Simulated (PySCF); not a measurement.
## Spinor energies of Po⁵⁴⁺ (polonium, charge +54)

Start: [Ar] 3d10 4s2. Calculated with PySCF 2.14 in an uncontracted even-tempered set (16 s from 8.6 bohr⁻², ratio 2.8; 13 p from 11 bohr⁻², ratio 2.8; 8 d from 20 bohr⁻², ratio 2.8; 4 f from 45 bohr⁻², ratio 3): generalised Hartree-Fock with the X2C-1e Hamiltonian and a Gaussian nucleus; one run each with spin-orbit coupling (SO) switched off, then screened by Boettger's factors.

```json
{"spinor shell": "1s1/2", "electrons": "2", "ε, spin-free (eV)": "-96751.5", "ε, screened SO (eV)": "-96709.7", "weight of nominal j (screened SO)": "1.000", "rms radius, screened SO (bohr)": "0.0175"}
{"spinor shell": "2s1/2", "electrons": "2", "ε, spin-free (eV)": "-20109.1", "ε, screened SO (eV)": "-20096.7", "weight of nominal j (screened SO)": "1.000", "rms radius, screened SO (bohr)": "0.0705"}
{"spinor shell": "2p1/2", "electrons": "2", "ε, spin-free (eV)": "-17628.7", "ε, screened SO (eV)": "-19422.8", "weight of nominal j (screened SO)": "1.000", "rms radius, screened SO (bohr)": "0.0594"}
{"spinor shell": "2p3/2", "electrons": "4", "ε, spin-free (eV)": "-17628.7", "ε, screened SO (eV)": "-16950.7", "weight of nominal j (screened SO)": "1.000", "rms radius, screened SO (bohr)": "0.0680"}
{"spinor shell": "3s1/2", "electrons": "2", "ε, spin-free (eV)": "-7089.3", "ε, screened SO (eV)": "-7085.9", "weight of nominal j (screened SO)": "1.000", "rms radius, screened SO (bohr)": "0.178"}
{"spinor shell": "3p1/2", "electrons": "2", "ε, spin-free (eV)": "-6365.4", "ε, screened SO (eV)": "-6790.6", "weight of nominal j (screened SO)": "1.000", "rms radius, screened SO (bohr)": "0.169"}
{"spinor shell": "3p3/2", "electrons": "4", "ε, spin-free (eV)": "-6365.4", "ε, screened SO (eV)": "-6201.7", "weight of nominal j (screened SO)": "1.000", "rms radius, screened SO (bohr)": "0.185"}
{"spinor shell": "3d3/2", "electrons": "4", "ε, spin-free (eV)": "-5671.2", "ε, screened SO (eV)": "-5745.7", "weight of nominal j (screened SO)": "1.000", "rms radius, screened SO (bohr)": "0.160"}
{"spinor shell": "4s1/2", "electrons": "2", "ε, spin-free (eV)": "-3429.8", "ε, screened SO (eV)": "-3429.0", "weight of nominal j (screened SO)": "1.000", "rms radius, screened SO (bohr)": "0.366"}
```

Problem. Where does 3d5/2 lie, and what is the 3d spin-orbit splitting (screened SO)?

Solution. At -5620.5 eV, 125.16 eV above 3d3/2.

```
   quantity     spin-free   screened SO
E (hartree)  -19891.40634  -19934.21505
        M_J             0             0
       ⟨J²⟩         0.000         0.000
       ⟨L²⟩         0.000         0.110
       ⟨S²⟩         0.000         0.110
```

Breit and QED terms are absent; they matter most for the inner s and p1/2 levels.

Densities and radii are taken from the X2C orbitals without a picture-change correction, which distorts them close to the nucleus.

Without spin-orbit coupling the j labels of p, d and f shells carry no meaning; the spin-free column gives the mean over the occupied spinors of each nl shell.
